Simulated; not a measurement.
Reactions of C$_{2}$H$_{9}$NSi$_{2}$ (`C[Si]1(N)C[SiH2]1`).

Computed with an electronic-structure code on PBE0-D4/def2-TZVP structures; ΔE is electronic, products minus reactants. CCSD(T)/CBS is the MP2 limit (def2-TZVPP, def2-QZVPP) plus CCSD(T) − MP2 in def2-TZVPP, frozen cores. DFT in def2-TZVPP. def2 core potentials past Kr. For Ga, W outer-core shells are correlated without core-valence functions, which leaves a few kJ/mol of doubt a bond. Scalar relativity is left out up to krypton. Each species was taken in one conformer, which may not be the lowest. Close contacts that the SMILES don't draw, and that count in the energies: H···Si 1.65 Å in `C[Si]1(N)C[SiH2]1`; H···Si 1.62 Å in `C[Si]1(Cl)C[SiH2]1`.

| reaction | ωB97X-V (kJ/mol) | PBE-D4 (kJ/mol) | r2SCAN-D4 (kJ/mol) | CCSD/CBS(def2) (kJ/mol) | CCSD(T)/CBS(def2) (kJ/mol) |
| --- | --- | --- | --- | --- | --- |
| `C[Si]1(N)C[SiH2]1` + `N[SiH2]O[SiH3]` → `C[SiH2]O[SiH2]N` + `N[SiH]1C[SiH2]1` | -24 | -13 | -21 | -17 | -16 |
| `C[Si]1(N)C[SiH2]1` + `[OH][Ga]1[CH2][S]1` → `N[Si]1(O)C[SiH2]1` + `[CH3][Ga]1[CH2][S]1` | -80 | -68 | -80 | -80 | -78 |
| `C[Si]1(N)C[SiH2]1` + `N[SiH2][AlH2]` → `N[SiH]1C[SiH2]1` + `C[SiH](N)[AlH2]` | -13 | -2 | -9 | -7 | -5 |
| `C[Si]1(N)C[SiH2]1` + `[S]=[W](=[S])([Cl])[Cl]` → `C[Si]1(Cl)C[SiH2]1` + `[NH2][W](=[S])(=[S])[Cl]` | -12 | -7 | -5 | -8 | -6 |
| `C[Si]1(N)C[SiH2]1` + `[NH2][Al]([F])[Cl]` → `C[NH][Al]([F])[Cl]` + `N[SiH]1C[SiH2]1` | 66 | 78 | 76 | 77 | 79 |

Largest T1 diagnostic: 0.022, for `[NH2][W](=[S])(=[S])[Cl]`.

Wall times of runs on species here (5 to 14 atoms): PBE-D4/def2-TZVPP single point (14 runs), 1.7 to 4.6 s each on 2 to 4 threads; CCSD(T)/def2-TZVPP single point (14 runs), 8.5 s to 12 min each on 2 to 4 threads, plus one NVIDIA H100 GPU for one of the runs. They ran on various AMD EPYC, Arm Neoverse and Intel Xeon processors (where recorded). Some hosts and some GPUs were shared with other jobs. The program was a development build.
